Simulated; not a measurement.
Ideal-gas functions of ClH₂InOS (`[OH][In]([SH])[Cl]`) at 800 K and 1 bar, from a frequency run at PBE0-D4/def2-TZVP.

Molar mass 200.35 g/mol, point group Cs (symmetry number 1), electronic degeneracy 1, moments of inertia 149.571, 283.876, 433.447 u Å². Harmonic wavenumbers (cm⁻¹, unscaled): 82, 116, 120, 197, 269, 348, 385, 614, 687, 822, 2707, 3887.

Use S(trans) = R[1.5 ln M + 2.5 ln T − 1.1517]; rotational temperatures θ = 24.2544 K / I; S(rot) = R[ln(√π/σ · √(T³/θAθBθC)) + 1.5]; for each mode x = 1.438777 ν̃/T, S = R[x/(eˣ − 1) − ln(1 − e⁻ˣ)] and H = RT x/(eˣ − 1); 1 cm⁻¹ = 0.0119627 kJ/mol; R = 8.31446 J/(mol·K).

**Question.** By hand: the entropy, in J/(mol·K).

**Answer.** Translation 195.5. Rotation: θ = 0.1622, 0.0854, 0.056 K, giving 130.4. Vibration, mode by mode: 24.24, 21.36, 21.08, 16.99, 14.43, 12.35, 11.53, 7.90, 7.07, 5.78, 0.38, 0.06, in all 143.2. Electronic 0.0. Sum 469.1 J/(mol·K).

**Question.** By hand: H − E and G − E in kJ/mol, counted from the electronic energy.

**Answer.** Zero-point energy ½ × 10234 × 0.0119627 = 61.2; thermal vibration 48.4; translation, rotation and pV give 4 RT = 26.6. H − E = 136.2 kJ/mol, and G − E = 136.2 − 800 × 469.1/1000 = -239.1 kJ/mol.

Vibration gives 31 % of the entropy, 66.7 J/(mol·K) of it from the modes under 150 cm⁻¹: soft modes count most, and the harmonic formula is weakest for them. The sum counts one conformer and one mirror image; others add a mixing term.

Wall times of runs on this molecule (6 atoms): PBE0-D4/def2-TZVP relaxation, 73 s; PBE0-D4/def2-TZVP vibrational analysis, 2.3 min. They ran on 2 threads of AMD EPYC 7R13. The hosts were shared with other jobs. The program was a development build.
